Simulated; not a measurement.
`B[AsH]C[SiH3]` + `OCO` → `BOCO` + `[SiH3]C[AsH2]`  (cleavage of the B–As bond)

Isolated molecules relaxed with PBE0-D4/def2-TZVP; ΔE leaves out vibrations. CBS: MP2 limit from def2 TZ/QZ plus the TZ coupled-cluster correction, frozen cores. This one scheme is used for every species. For As outer-core shells are correlated without core-valence functions, which leaves a few kJ/mol of doubt a bond. Scalar relativity is left out up to krypton. Each species was taken in one conformer, which may not be the lowest.

```csv
species,CCSD/def2-TZVPP energy (Eh)
`B[AsH]C[SiH3]`,-2591.08662
`OCO`,-190.67321
`BOCO`,-216.08253
`[SiH3]C[AsH2]`,-2565.72197
```

Question: Work out ΔE.

Answer: ΔE = (-216.08253) + (-2565.72197) − (-2591.08662) − (-190.67321) = -0.04467 Eh = -117.3 kJ/mol. CCSD(T)/CBS gives -112.3 kJ/mol.

Largest T1 diagnostic among the species: 0.014.

In def2-TZVPP, CCSD(T) changes the Hartree–Fock value by +15.1 kJ/mol (the triples alone add +1.7 kJ/mol) and MP2 changes it by +17.0 kJ/mol. The D4 term adds +3.7 kJ/mol with B3LYP and +2.1 kJ/mol with PBE0; it sums over pairs of atoms, weighted by their polarisabilities, and B3LYP, whose exchange is more repulsive, gets the larger term.

B3LYP here is the variant with VWN-RPA as its local correlation; programs differ in this.

Wall times of runs on species here (7 to 12 atoms): PBE0-D4/def2-TZVPP single point (4 runs), 1 to 5.5 s each on 2 to 4 threads; PBE0-D4/def2-TZVP vibrational analysis (2 runs), 2 to 3.5 min each on 2 threads. They ran on various AMD EPYC, Arm Neoverse and Intel Xeon processors. The hosts were shared, and the program was a development build.
